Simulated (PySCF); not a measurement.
## Telling isomers of C$_{9}$H$_{3}$N$_{3}$ apart by NMR

- NMR shieldings at PBE0/pcSseg-1/GIAO
- geometry from GFN2-xTB
- run in PySCF 2.14.0 with density-fitted response routines
- single conformer, no solvent model, relativity neglected, rapidly exchanging positions averaged

δ = σ(ref) − σ, references computed at the same level: $^{1}$H and $^{13}$C vs TMS. Where no couplings were computed, multiplicities follow the n + 1 count of equivalent neighbours, and m marks all less simple cases (inequivalent or close neighbours, rings, F or P nearby). Shifts are as computed. Against solution values, carbons near 30 ppm lie about +3 ppm off and those near 130 ppm about +5 ppm. Of 1211 compounds with measured shifts, 218 miss one by over three times the rms of a fit or turn the order of signals round; such compounds aren't used in these exercises.

(1) Tabulate the signals of `N#Cc1ccc(C#N)c(C#N)c1`, `N#Cc1cccc(C#N)c1C#N` and their relative energies.

(2) What is the quickest way to tell N#Cc1ccc(C#N)c(C#N)c1 from N#Cc1cccc(C#N)c1C#N?

Results:

(1) 
```tsv
SMILES	carbon types	δC	δH	E rel. (kcal/mol)
N#Cc1ccc(C#N)c(C#N)c1	6×C 3×CH	145.6, 142.4, 141.2, 125.2, 123.6, 122.0, 121.7, 120.5, 120.0	8.29 (s, 1H), 8.13 (m, 1H), 8.12 (m, 1H)	0.0
N#Cc1cccc(C#N)c1C#N	6×C 3×CH	143.2, 137.7, 126.7, 124.0, 120.3, 118.7	8.15 (d, 2H), 7.95 (t, 1H)	2.0
```

Energies are electronic energies at PBE0/pcSseg-1 on these geometries, without zero-point or thermal terms, each for the one conformer computed, which needn't be the lowest.

(2) Count the carbon signals: 9 against 6. The first has an aromatic CH at 145.6 ppm, the second an aromatic CH at 137.7 ppm. Their most deshielded carbons lie at 145.6 and 143.2 ppm.

Of two timed runs behind this (PBE0/pcSseg-1 NMR shielding; inputs of 15 atoms), the shorter took 42 s of wall time and the longer 44 s, on one thread (processor not recorded).
